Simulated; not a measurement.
Cu(CNMe)(SMe) (C₃H₆CuNS), 12 atoms. Hardware: 4 threads of Arm Neoverse V1 on a shared host.

Correlated methods freeze 18 core orbitals.

Task: How many basis functions does each of these runs have, and roughly what does it cost? BHLYP-D4/def2-TZVP, charge 0 singlet, energy, from earlier orbitals; CCSD(T)/def2-SVP, charge 0 singlet, energy, from earlier orbitals; MP2/def2-TZVP, charge 0 singlet, energy, from earlier orbitals; CAM-B3LYP-D4/def2-TZVP, charge 0 singlet, energy, from earlier orbitals; r2SCAN-D4/def2-SVP, charge 0 singlet, relaxation, 5 steps; PBE-D4/def2-TZVP, charge 0 singlet, energy and forces, from earlier orbitals; PBE0-D4/def2-SVP, charge 0 singlet, energy, from earlier orbitals; PBE0-D4/def2-TZVP, charge 0 singlet, energy, from earlier orbitals; r2SCAN-D4/def2-TZVP, charge 0 singlet, energy, from earlier orbitals; PBE-D4/def2-SVP, charge 0 singlet, energy, from earlier orbitals; ωB97M-V/def2-TZVP, charge 0 singlet, energy, from earlier orbitals.

Result: Other jobs shared the machine, so times can vary by a factor of up to 3. A dash marks memory too small to be measured apart from the calling script's.

| run | functions | fitting or Cholesky vectors | wall time | peak host memory (GiB) |
| --- | --- | --- | --- | --- |
| PBE-D4/def2-SVP, charge 0 singlet, energy, from earlier orbitals | 135 | 1583 | 1.4 s | – |
| PBE0-D4/def2-SVP, charge 0 singlet, energy, from earlier orbitals | 135 | 1401 | 2.2 s | – |
| PBE-D4/def2-TZVP, charge 0 singlet, energy and forces, from earlier orbitals | 242 | 1673 | 3.7 s | – |
| MP2/def2-TZVP, charge 0 singlet, energy, from earlier orbitals | 242 | 1778 | 4.7 s | 0.61 |
| PBE0-D4/def2-TZVP, charge 0 singlet, energy, from earlier orbitals | 242 | 1772 | 5.5 s | 0.8 |
| CAM-B3LYP-D4/def2-TZVP, charge 0 singlet, energy, from earlier orbitals | 242 | 1772 | 6 s | 0.89 |
| BHLYP-D4/def2-TZVP, charge 0 singlet, energy, from earlier orbitals | 242 | 1958 | 6 s | 0.85 |
| r2SCAN-D4/def2-TZVP, charge 0 singlet, energy, from earlier orbitals | 242 | 1673 | 6.5 s | – |
| r2SCAN-D4/def2-SVP, charge 0 singlet, relaxation, 5 steps | 135 | 1583 | 13 s | – |
| ωB97M-V/def2-TZVP, charge 0 singlet, energy, from earlier orbitals | 242 | 1754 | 14 s | 1 |
| CCSD(T)/def2-SVP, charge 0 singlet, energy, from earlier orbitals | 135 | 1401 | 22 s | 0.91 |
